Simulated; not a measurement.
Species: the xenon ion Xe3+. Configuration: [Kr] 4d10 5s2 5p3.

Calculated with a radial shooting solver on a logarithmic mesh with Libxc functionals: scalar-relativistic Kohn-Sham, r2SCAN, spin-polarised, spherical densities, finite nucleus; open shells are filled with parallel spins first (spin-orbit coupling, left out, can overturn this in heavy ions); meta-GGA in the generalised Kohn-Sham scheme; Fermi nuclear charge, rms radius 4.7859 fm.

Energy parts (eV):
part                       energy
total                 -202607.174
kinetic                213065.516
electron-nucleus      -488657.306
Hartree                 78051.180
exchange-correlation    -5066.564

Orbitals (lengths in bohr, moments of r in powers of bohr; r(90%) holds 90 % of the orbital's charge):
orbital	occ.	eigenvalue (eV)	r(90%)	<r^2>
1s up	1	-34465.45	0.0480	0.0009642
1s down	1	-34465.22	0.0480	0.0009642
2s up	1	-5410.027	0.177	0.01549
2s down	1	-5409.994	0.177	0.01549
2p up	3	-4854.790	0.163	0.01229
2p down	3	-4854.643	0.163	0.01229
3s up	1	-1140.368	0.449	0.1069
3s down	1	-1140.255	0.449	0.1068
3p up	3	-959.8961	0.456	0.1071
3p down	3	-959.7389	0.456	0.1071
3d up	5	-692.6420	0.440	0.09325
3d down	5	-692.4754	0.440	0.09324
4s up	1	-235.8832	1.03	0.5801
4s down	1	-235.5111	1.03	0.5808
4p up	3	-178.3751	1.12	0.6654
4p down	3	-178.0392	1.11	0.6647
4d up	5	-94.2576	1.33	0.8938
4d down	5	-93.7596	1.31	0.8796
4f up	0	-15.1130	3.26	4.626
4f down	0	-12.1101	2.68	3.155
5s up	1	-52.3287	2.52	3.464
5s down	1	-48.4168	2.50	3.410
5p up	3	-38.6375	2.87	4.475
5p down	0	-34.4516	2.85	4.393
6s up	0	-16.8899	5.42	16.07

The highest occupied level is 5p up at -38.638 eV. The density falls to 0.001 e/bohr^3 at r = 3.62 bohr. Summed over all electrons, <r^2> = 36.21 bohr^2, which gives a Langevin (diamagnetic) susceptibility term of -28.7 x 10^-6 cm^3/mol. The spin density at the nucleus is -3.582 e/bohr^3 (1s -1.050, 2s 0.421, 3s 0.647, 4s 2.055, 5s -5.655). Spin moment in Bohr magnetons: 3. The electron density at the nucleus is 2.805e+05 e/bohr^3 (large components only).

Time and hardware: the calculation behind this took 0.24 s of wall time on one thread (processor not recorded).
